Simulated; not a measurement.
Results of a calculation; reference values are marked as such.
Db+, configuration [Rn] 5f14 6d3 7s1 (not the ground configuration). Level of theory: Dirac Kohn-Sham, PBE, spin-unpolarised, spherical densities, finite nucleus; open shells are shared between the two j in proportion to 2j + 1; Fermi nuclear charge, rms radius 5.96 fm (estimated from 0.836 A^(1/3) + 0.57 fm) (a radial shooting solver on a logarithmic mesh with Libxc functionals).

Normalised radial functions P(r) = r R(r) (large component), r in bohr:

r,7s1/2
0.001044,0.0379
0.001226,0.0410
0.001427,0.0439
0.001674,0.0469
0.001965,0.0497
0.002288,0.0521
0.002684,0.0541
0.00315,0.0555
0.003667,0.0558
0.004304,0.0550
0.00505,0.0526
0.00588,0.0485
0.0069,0.0420
0.008032,0.0333
0.009426,0.0215
0.01106,0.0070
0.01288,-0.0091
0.01511,-0.0277
0.01773,-0.0465
0.02065,-0.0627
0.02423,-0.0755
0.02843,-0.0806
0.0331,-0.0756
0.03884,-0.0577
0.04522,-0.0284
0.05306,0.0127
0.06227,0.0576
0.07249,0.0936
0.08507,0.1121
0.09983,0.0992
0.1162,0.0541
0.1364,-0.0198
0.1588,-0.0946
0.1863,-0.1470
0.2187,-0.1431
0.2545,-0.0769
0.2987,0.0397
0.3505,0.1564
0.4081,0.2134
0.4789,0.1775
0.562,0.0458
0.6542,-0.1230
0.7678,-0.2739
0.8938,-0.3319
1.049,-0.2733
1.231,-0.1040
1.433,0.1177
1.682,0.3575
1.973,0.5501
2.297,0.6565
2.696,0.6764
3.164,0.6113
3.683,0.4954
4.322,0.3521
5.032,0.2259
5.905,0.1231
6.929,0.0567
8.067,0.0228
9.466,0.0070

7s1/2: eigenvalue -12.777 eV, 6 radial nodes at r = 0.0118, 0.0507, 0.131, 0.284, 0.586, 1.33 bohr, <r> = 2.95 bohr, 90 % of the charge inside 4.28 bohr.

The calculation behind this needed 0.23 s on one thread (processor not recorded).
